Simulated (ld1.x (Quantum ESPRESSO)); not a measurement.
# platinum: PAW pseudisation with PBE, scalar-relativistic reference atom.

ld1.x (Quantum ESPRESSO) 7.5 input, shortened:

```
&input
   title='Pt', zed=78., rel=1, dft='PBE', iswitch=3,
   config='[Xe] 4f14 5d9 5f-2 6s0 6p1'
 /
 &inputp
   pseudotype=3, lpaw=.true., tm=.true., lloc=-1, rcloc=1.75,
   nlcc=.true., new_core_ps=.true., rcore=1.35,
   which_augfun='BESSEL', rmatch_augfun=1.25
 /
8
5S  1  0   2.00   0.00  1.25  1.50  0.0
6S  2  0   0.00   0.00  1.25  1.50  0.0
5P  2  1   6.00   0.00  1.55  1.90  0.0
6P  3  1   1.00   0.00  1.55  1.90  0.0
5D  3  2   9.00   0.00  1.40  1.60  0.0
5D  3  2   0.00   0.60  1.40  1.60  0.0
5F  4  3  -2.00   0.05  1.50  1.80  0.0
5F  4  3  -2.00   1.45  1.50  1.80  0.0
 &test
   configts(1)='5s2 5p6 5d9 6s0 6p1'
 /
```

All-electron outer shells of the reference configuration (PBE, scalar-relativistic, ld1.x):

| shell | level (eV) | outermost node (bohr) | outermost maximum (bohr) |
| --- | --- | --- | --- |
| 4d | -308.85 | 0.20 | 0.42 |
| 5s | -103.87 | 0.49 | 0.87 |
| 4f | -72.10 | – | 0.38 |
| 5p | -58.09 | 0.53 | 0.98 |
| 5d | -8.11 | 0.57 | 1.26 |
| 6s | -7.13 | 1.14 | 2.35 |
| 6p | -1.84 | 1.36 | 3.47 |

**Question.** Does the generator finish with these settings?

**Answer.** Yes, a potential is produced and its reference levels are reproduced.

**Question.** Is the overlap operator S = 1 + Σ q|β⟩⟨β| positive definite (Bessel basis up to 400 Ry)?

**Answer.** No: its lowest eigenvalue is -2.361, in the p channel, so the generalised eigenproblem breaks down once the basis is large enough.

**Question.** Tests: 5s2 5p6 5d9 6s1 6p0; 5s2 5p6 5d9 6s0 6p0; 5s2 5p6 5d8 6s0 6p0; 5s2 5p6 5d7 6s0 6p0; 5s2 5p6 5d9 6s0.5 6p0; 5s2 5p6 5d8 6s2 6p0; 5s2 5p6 5d9.5 6s0.5 6p0. Which has the largest error in its energy relative to the reference configuration, and how large is it?

**Answer.** 5s2 5p6 5d7 6s0 6p0, with -60 meV (all-electron minus pseudo) on +56.33 eV.

The ghost test of this file was not conclusive. Its overlap operator is not positive definite in a basis up to 400 Ry (lowest eigenvalue s -0.04, p -2.36), so the file is unfit for use: the generalised eigenproblem breaks down once the basis is large enough, and its test numbers describe a broken file.

Time and hardware: the run behind this took 11 s of wall time on one thread (processor not recorded).
